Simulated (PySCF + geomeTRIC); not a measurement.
Species: C3H8Si, SMILES `C=C[SiH2]C` (C–C–Si–C torsion 120°) (charge 0, multiplicity 1).

Problem. Give a relaxed geometry from PBE0-D3(BJ)/def2-TZVP (PySCF + geomeTRIC).

Solution. One answer among several that fit: the end point of this relaxation, one of several conformers (outside a Z-matrix the atoms follow the SMILES, hydrogens last).
Z-matrix (Å, degrees):
```
Si
H 1 1.4899
H 1 1.4911 2 108.36
C 1 1.8617 2 107.70 3 118.55
C 4 1.3304 1 123.32 2 2.03
H 5 1.0867 4 121.58 1 -0.51
H 5 1.0867 6 116.07 4 179.87
H 4 1.0899 5 117.79 6 179.92
C 1 1.8715 2 110.62 3 -119.36
H 9 1.0922 1 110.72 2 -59.63
H 9 1.0924 10 108.32 1 -121.80
H 9 1.0927 10 108.09 11 -116.73
```
